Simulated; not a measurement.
Born–Oppenheimer molecular dynamics of ClH5Sn (7 atoms, charge 0, multiplicity 1). It starts at the highest image of a converged band. Of that band: A vibrational analysis at the climbing image gives 2 clearly imaginary modes (938i, 129i cm⁻¹): a point of higher order, so a lower path passes nearby.

Method: RKS PBE-D4/def2-TZVP.

```
ensemble                      : NVE (velocity Verlet)
time step                     : 0.5 fs
steps asked                   : 200
starting velocities drawn for : 100 K
seed                          : 11251
```

Frames 2.5 fs apart, positions in Å, forces in eV/Å.

Velocities at 20 fs (Å/ps):

```
Sn 1.02 0.11 1.67
Cl 0.86 -0.41 -5.34
H 6.71 -2.35 -23.29
H -17.00 -5.94 8.21
H -9.88 -3.13 16.14
H -75.42 4.42 -7.34
H -54.05 8.79 -2.49
```

```xyz
7
Properties=species:S:1:pos:R:3:forces:R:3 time_fs=20 energy_less_start_eV=-0.542 T=938
Sn -0.230 -0.001 -0.159 1.26 0.03 1.52
Cl -0.040 -0.006 2.623 0.15 -0.01 -1.51
H 1.496 0.118 -0.070 -0.17 -0.10 -0.26
H -0.879 1.419 -0.854 -0.18 0.00 0.11
H -0.830 -1.498 -0.729 -0.09 0.06 0.12
H -2.350 0.123 0.957 -0.20 0.01 0.04
H -1.772 0.110 1.493 -0.78 0.01 -0.03
7
Properties=species:S:1:pos:R:3:forces:R:3 time_fs=22.5 energy_less_start_eV=-0.746 T=1254
Sn -0.228 0.000 -0.154 1.20 -0.04 1.68
Cl -0.037 -0.007 2.608 -0.04 0.01 -1.77
H 1.507 0.110 -0.135 -0.26 -0.08 -0.24
H -0.927 1.404 -0.830 -0.14 0.01 0.12
H -0.857 -1.503 -0.685 -0.06 0.09 0.12
H -2.536 0.135 0.948 0.37 0.01 0.49
H -1.937 0.132 1.479 -1.07 -0.01 -0.41
7
Properties=species:S:1:pos:R:3:forces:R:3 time_fs=25 energy_less_start_eV=-0.951 T=1571
Sn -0.224 0.000 -0.149 0.99 -0.05 1.81
Cl -0.035 -0.008 2.590 -0.17 0.04 -1.95
H 1.502 0.096 -0.216 -0.21 -0.05 -0.21
H -0.982 1.390 -0.799 -0.08 -0.01 0.15
H -0.887 -1.504 -0.633 -0.04 0.08 0.10
H -2.708 0.147 0.959 -0.79 0.01 -0.58
H -2.156 0.154 1.448 0.30 0.00 0.67
7
Properties=species:S:1:pos:R:3:forces:R:3 time_fs=27.5 energy_less_start_eV=-1.128 T=1844
Sn -0.220 0.000 -0.142 0.61 -0.03 1.87
Cl -0.034 -0.009 2.569 -0.25 0.06 -2.03
H 1.486 0.079 -0.308 -0.06 -0.01 -0.17
H -1.042 1.375 -0.759 0.01 -0.05 0.17
H -0.920 -1.500 -0.576 -0.03 0.04 0.07
H -2.918 0.160 0.944 -0.34 0.00 -0.23
H -2.367 0.176 1.449 0.06 -0.01 0.32
7
Properties=species:S:1:pos:R:3:forces:R:3 time_fs=30 energy_less_start_eV=-1.245 T=2026
Sn -0.216 0.001 -0.135 0.26 -0.03 1.89
Cl -0.032 -0.010 2.545 -0.26 0.08 -2.04
H 1.465 0.061 -0.411 0.06 0.02 -0.13
H -1.102 1.357 -0.708 0.09 -0.05 0.17
H -0.955 -1.494 -0.515 -0.01 0.00 0.03
H -3.147 0.172 0.918 0.72 0.04 0.74
H -2.577 0.197 1.467 -0.85 -0.05 -0.66
7
Properties=species:S:1:pos:R:3:forces:R:3 time_fs=32.5 energy_less_start_eV=-1.371 T=2220
Sn -0.211 0.001 -0.127 0.10 -0.10 1.88
Cl -0.031 -0.011 2.517 -0.22 0.09 -1.99
H 1.447 0.045 -0.522 0.03 0.04 -0.07
H -1.157 1.337 -0.648 0.13 -0.01 0.14
H -0.990 -1.487 -0.452 0.02 -0.02 0.00
H -3.343 0.187 0.926 -0.36 -0.02 -0.34
H -2.827 0.216 1.456 0.29 0.01 0.39
7
Properties=species:S:1:pos:R:3:forces:R:3 time_fs=35 energy_less_start_eV=-1.455 T=2350
Sn -0.207 0.001 -0.117 0.06 -0.21 1.77
Cl -0.030 -0.011 2.486 -0.14 0.10 -1.88
H 1.431 0.031 -0.636 -0.13 0.06 0.04
H -1.204 1.316 -0.580 0.15 0.07 0.08
H -1.023 -1.482 -0.389 0.08 -0.01 -0.04
H -3.556 0.201 0.918 -0.43 -0.03 -0.47
H -3.065 0.235 1.464 0.41 0.02 0.50
7
Properties=species:S:1:pos:R:3:forces:R:3 time_fs=37.5 energy_less_start_eV=-1.503 T=2426
Sn -0.203 0.001 -0.107 0.02 -0.32 1.57
Cl -0.030 -0.012 2.451 -0.05 0.11 -1.69
H 1.407 0.020 -0.749 -0.27 0.07 0.17
H -1.242 1.300 -0.507 0.16 0.13 0.02
H -1.052 -1.477 -0.329 0.14 0.01 -0.08
H -3.789 0.213 0.890 0.70 0.06 0.84
H -3.284 0.255 1.494 -0.69 -0.06 -0.82
7
Properties=species:S:1:pos:R:3:forces:R:3 time_fs=40 energy_less_start_eV=-1.566 T=2522
Sn -0.198 0.001 -0.097 -0.13 -0.36 1.32
Cl -0.030 -0.012 2.414 0.06 0.12 -1.42
H 1.367 0.013 -0.851 -0.29 0.08 0.27
H -1.270 1.290 -0.433 0.17 0.15 -0.04
H -1.072 -1.471 -0.273 0.17 0.01 -0.14
H -3.990 0.229 0.900 -0.14 -0.01 -0.19
H -3.534 0.271 1.488 0.16 0.01 0.19
7
Properties=species:S:1:pos:R:3:forces:R:3 time_fs=42.5 energy_less_start_eV=-1.585 T=2552
Sn -0.194 0.000 -0.085 -0.42 -0.31 1.03
Cl -0.029 -0.012 2.374 0.18 0.12 -1.04
H 1.311 0.010 -0.938 -0.15 0.08 0.29
H -1.289 1.290 -0.361 0.20 0.13 -0.09
H -1.083 -1.465 -0.226 0.16 -0.02 -0.19
H -4.199 0.243 0.899 -0.49 -0.05 -0.69
H -3.776 0.288 1.492 0.51 0.05 0.70
7
Properties=species:S:1:pos:R:3:forces:R:3 time_fs=45 energy_less_start_eV=-1.579 T=2544
Sn -0.189 0.000 -0.073 -0.77 -0.21 0.69
Cl -0.029 -0.012 2.333 0.31 0.11 -0.54
H 1.246 0.013 -1.007 0.09 0.09 0.24
H -1.295 1.298 -0.295 0.23 0.08 -0.15
H -1.085 -1.460 -0.190 0.12 -0.06 -0.24
H -4.428 0.256 0.870 0.58 0.07 0.88
H -3.997 0.307 1.526 -0.56 -0.07 -0.88
7
Properties=species:S:1:pos:R:3:forces:R:3 time_fs=47.5 energy_less_start_eV=-1.571 T=2530
Sn -0.186 -0.001 -0.060 -1.05 -0.13 0.21
Cl -0.027 -0.011 2.290 0.45 0.10 0.10
H 1.186 0.021 -1.062 0.30 0.09 0.17
H -1.288 1.310 -0.237 0.21 0.05 -0.20
H -1.079 -1.459 -0.169 0.07 -0.10 -0.28
H -4.631 0.272 0.880 -0.01 0.00 -0.03
H -4.241 0.323 1.520 0.03 0.00 0.03
```

Of the whole run (100 fs, mean temperature of the second half 2122 K): The conserved energy stayed within 0.093 meV per atom of its start (net change 0.013 meV per atom), so the integration is sound. The kinetic energy rose, since the run started high on the potential surface and went downhill. It ends in pieces (ClH3Sn + H2), so much of that is their flight and rotation, not heat. A run of 0.1 ps of so small a system gives no equilibrium averages. The orbitals stay closed-shell, which can raise the energy where a bond breaks towards radicals; this wasn't checked here.

The run took 2.8 min on 4 threads of Arm Neoverse V1, with other jobs on the host, peak memory 0.19 GiB.
